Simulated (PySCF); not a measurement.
Isomers of C3H11GeN. Method used: TDDFT CAM-B3LYP/def2-SVPD, vertical, gas phase, core orbitals frozen in the response (PySCF 2.14.0, density-fitted response routines). Geometries: PBE0-D3(BJ)/def2-SVP; one conformer of each isolated species. Triplets are in the Tamm–Dancoff approximation. Relativistic effects are left out although some hold elements past zinc.

A. Ge(NMeEt)H3, `[H][Ge]([H])([H])[N](C)CC`
B. GeHMe2(NHMe), `[H][Ge]([CH3])([CH3])[NH]C`
C. GeH3(NHiPr), `[H][Ge]([H])([H])[NH]C(C)C`

Lowest singlet levels (six at most, fewer where fewer were computed) with oscillator strengths:

1. 5.81 eV (f 0.010); 6.61 eV (f 0.008); 6.81 eV (f 0.008); 7.07 eV (f 0.028); 7.38 eV (f 0.033); 7.71 eV (f 0.005); T1 5.55 eV
2. 5.85 eV (f 0.007); 6.41 eV (f 0.026); 6.91 eV (f 0.017); 7.13 eV (f 0.004); 7.34 eV (f 0.030); 7.52 eV (f 0.011); T1 5.55 eV
3. 5.55 eV (f 0.004); 5.97 eV (f 0.037); 6.44 eV (f 0.002); 6.67 eV (f 0.003); 6.86 eV (f 0.038); 7.08 eV (f 0.001); T1 5.34 eV

Task: Which spectrum belongs to which structure?

Result: 1 = B, 2 = C, 3 = A.
- A: S1 at 5.55 eV, HOMO→LUMO (61%), HOMO→LUMO+1 (34%); Löwdin shares by element: HOMO nitrogen 55%, carbon 16% or more, germanium 7% (atoms not listed hold the other 22%); LUMO germanium 42%, hydrogen 22% or more (atoms not listed hold the other 36%); HOMO -7.45 and LUMO 1.00 eV.
- B: S1 at 5.81 eV, HOMO→LUMO (63%), HOMO→LUMO+2 (13%), HOMO→LUMO+1 (12%); Löwdin shares by element: HOMO nitrogen 57%, carbon 19% or more, germanium 7% (atoms not listed hold the other 17%); LUMO carbon 29%, germanium 27% (atoms not listed hold the other 44%); HOMO -7.71 and LUMO 1.16 eV.
- C: S1 at 5.85 eV, HOMO→LUMO (56%), HOMO→LUMO+1 (34%); Löwdin shares by element: HOMO nitrogen 57%, carbon 16% or more, germanium 10% (atoms not listed hold the other 18%); LUMO germanium 41%, hydrogen 14% or more, carbon 7% or more (atoms not listed hold the other 38%); HOMO -7.93 and LUMO 1.01 eV.
B and C have S1 within 0.04 eV of each other; their strongest listed levels stand at 7.38 eV (f 0.033) and 7.34 eV (f 0.030).

Timing: 3 timed runs behind this (TDDFT CAM-B3LYP/def2-SVPD; inputs of 16 atoms) took 74 s to 3.4 min of wall time each, on one thread of various AMD EPYC, Arm Neoverse and Intel Xeon processors. The hosts were shared with other jobs.
